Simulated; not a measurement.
PBE exchange is replaced step by step with exact exchange (0 % is PBE, 25 % PBE0; no dispersion term), basis def2-TZVP. System: AlCl2(vinyl) (C₂H₃AlCl₂). Charge 0, multiplicity 1. Geometry: PBE0-D4/def2-SVP.

Geometry of the singlet:

Cartesian coordinates in Å:
```
Al -0.226 0.479 -1.308
Cl -0.036 2.217 -2.462
Cl -0.991 -1.238 -2.240
C 0.272 0.407 0.548
C 0.141 -0.723 1.259
H 0.674 1.290 1.063
H -0.253 -1.648 0.820
H 0.419 -0.784 2.319
```

| exact exchange (%) | HOMO (eV) | LUMO (eV) | gap (eV) |
| --- | --- | --- | --- |
| 0 | -7.39 | -2.53 | 4.86 |
| 5 | -7.61 | -2.35 | 5.26 |
| 10 | -7.84 | -2.18 | 5.66 |
| 15 | -8.06 | -2.01 | 6.05 |
| 25 | -8.51 | -1.66 | 6.84 |
| 35 | -8.95 | -1.32 | 7.63 |
| 50 | -9.62 | -0.82 | 8.80 |

Run times: 7 timed runs behind this (inputs of 8 atoms) took 1.6 to 2.4 s of wall time each (median 2.3 s), on 4 threads of Arm Neoverse V2. The hosts were shared, so the times are rough. The program was a development build.
